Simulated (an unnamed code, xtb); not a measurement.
C2H5F2GaO: which of two structures lies lower

We compare I, `CC[O][Ga]([F])[F]`, a singlet, with II, a singlet given by its coordinates. Both are isolated molecules in the gas phase, relaxed with PBE0-D4/def2-SVP; the shapes shown needn't be the lowest conformers.

I (Å):

```json
{"atom": "C", "x (Å)": "2.3802", "y (Å)": "1.1504", "z (Å)": "2.3071"}
{"atom": "C", "x (Å)": "1.4533", "y (Å)": "2.2755", "z (Å)": "1.9000"}
{"atom": "F", "x (Å)": "0.2388", "y (Å)": "-0.5186", "z (Å)": "0.1919"}
{"atom": "F", "x (Å)": "0.6466", "y (Å)": "1.1635", "z (Å)": "-2.2094"}
{"atom": "Ga", "x (Å)": "0.7304", "y (Å)": "1.0096", "z (Å)": "-0.4859"}
{"atom": "O", "x (Å)": "1.2717", "y (Å)": "2.3589", "z (Å)": "0.5002"}
{"atom": "H", "x (Å)": "1.9581", "y (Å)": "0.1733", "z (Å)": "2.0173"}
{"atom": "H", "x (Å)": "2.5299", "y (Å)": "1.1364", "z (Å)": "3.3977"}
{"atom": "H", "x (Å)": "3.3649", "y (Å)": "1.2663", "z (Å)": "1.8282"}
{"atom": "H", "x (Å)": "0.4790", "y (Å)": "2.1679", "z (Å)": "2.4122"}
{"atom": "H", "x (Å)": "1.8710", "y (Å)": "3.2468", "z (Å)": "2.2142"}
```

II (Å):

```xyz
11

C     1.2832    1.3300    0.9739
C     0.7799    0.0183    0.4517
F     1.8041   -0.4227   -0.5843
F     0.7639    1.4984   -2.5819
Ga    0.2674   -0.0773   -1.9916
O    -0.3541    0.0501   -0.2467
H     2.2713    1.2214    1.4413
H     1.3326    2.0608    0.1543
H     0.5704    1.6956    1.7274
H     0.8306   -0.8050    1.1880
H    -0.0398   -1.2599   -2.9323
```

Close contacts (Å): C1–C2 1.50, C2–F3 1.52, C2–Ga5 2.50, C2–O6 1.33, F3–Ga5 2.11, F4–Ga5 1.75, Ga5–O6 1.86, C1–H7 1.10, C1–H8 1.10, C1–H9 1.10, C2–H10 1.11, Ga5–H11 1.54.

Q: Estimate E(II) − E(I) at the level CCSD(T)/def2-SVP + ΔMP2/def2-TZVPP.

A: Calculated at CCSD(T)/def2-SVP + ΔMP2/def2-TZVPP: E(II) − E(I) = +81.0 kJ/mol, so structure I lies lower.

Level by level:

| level | geometry | E(II) − E(I) (kJ/mol) | departure from the last row (kJ/mol) | job, with rough time for the two |
| --- | --- | --- | --- | --- |
| PBE0-D4/def2-SVP | PBE0-D4/def2-SVP | +59.3 | −21.7 | optimisation, 57 s |
| HF/def2-SVP | PBE0-D4/def2-SVP | +72.2 | −8.7 | part of the CCSD(T) run |
| MP2/def2-SVP | PBE0-D4/def2-SVP | +88.4 | +7.4 | part of the CCSD(T) run |
| CCSD(T)/def2-SVP | PBE0-D4/def2-SVP | +78.2 | −2.8 | single point |
| CCSD(T)/def2-SVP + ΔMP2/def2-TZVPP | PBE0-D4/def2-SVP | +81.0 |  | single point, 38 s |

The levels shown agree on the order. The largest departure from CCSD(T)/def2-SVP + ΔMP2/def2-TZVPP is that of PBE0-D4/def2-SVP, 21.7 kJ/mol. Levels run at GFN2-xTB geometries aren't shown. The last row adds to CCSD(T) the change of the MP2 difference between the two basis sets, here +2.8 kJ/mol.

With thermal terms from frequencies at re-optimised GFN2-xTB minima (ideal gas, soft modes damped towards free rotors, one conformer each, 298.15 K, 1 atm): the zero-point term adds −10.4 kJ/mol; ΔH is +70.2 and ΔG +73.0 kJ/mol.

The correlated steps freeze 14 core orbitals; the filled d shell of Ga is correlated, in a basis made for valence electrons. Run with the unnamed code, xtb 6.7.1; the last row on 2 threads of Intel(R) Xeon(R) 6975P-C (Granite Rapids) on a shared host.

Wall-clock times with 11 atoms in the input: unnamed code (10 runs), 0.24 to 32 s each. They ran on 2 threads of Intel Xeon 6975P-C (Granite Rapids). Each time covers all that its run computed. The machines were shared, so the times are rough. The unnamed code was a development build.
